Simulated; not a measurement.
H₄Al (SMILES [AlH4-]), charge -1, singlet, geometry from GFN2-xTB (such geometries of metal compounds can be far from the true shape) (a gas-phase anion, which may not be bound at this level). Base run: BLYP/cc-pVTZ run with an electronic-structure code.

The program was given this input:
Input:
```yaml
crystal:
  periodic: [false, false, false]
  atoms:
    - {symbol: Al, position_ang: [0.00000000, 0.00000000, 0.00000000]}
    - {symbol: H, position_ang: [1.18926445, -0.20785140, 1.09178746]}
    - {symbol: H, position_ang: [-1.18488180, 0.90443151, 0.65391954]}
    - {symbol: H, position_ang: [-0.59986665, -1.45031671, -0.43161723]}
    - {symbol: H, position_ang: [0.59548400, 0.75373660, -1.31408978]}
basis:
  gaussian:
    orbitals: cc-pVTZ
hamiltonian:
  xc: blyp
total_charge: -1
```

Variants of this job, named by their change:

| change | ΔE vs base (eV) | <S^2> |
|---|---|---|
| base | 0.00 | 0.000 |
| charge = 0; multiplicity = 4 | 11.02 | 3.762 |
| charge = -1; multiplicity = 5 | 12.54 | 6.011 |
| charge = -1; multiplicity = 3; reference = restricted open-shell | 6.30 | 2.000 |
| charge = 0; multiplicity = 4; reference = restricted open-shell | 11.09 | 3.750 |
| charge = -1; multiplicity = 5; reference = restricted open-shell | 12.61 | 6.000 |
| charge = 1; multiplicity = 1 | 15.41 | 0.000 |
| charge = -1; multiplicity = 3 | 6.27 | 2.005 |
| charge = 0; multiplicity = 2; reference = restricted open-shell | 4.02 | 0.750 |
| reference = unrestricted | 0.00 | 0.000 |
| charge = 0; multiplicity = 2 | 3.99 | 0.756 |
| charge = -2; multiplicity = 2 | 7.37 | 0.750 |

All states are at the same geometry, so the differences are vertical. Another spin state of an ion may lie lower. Anions depend strongly on diffuse functions, and one that lies above the neutral species isn't bound at this level. A row whose <S^2> is well above S(S+1) is a mixture of spin states.
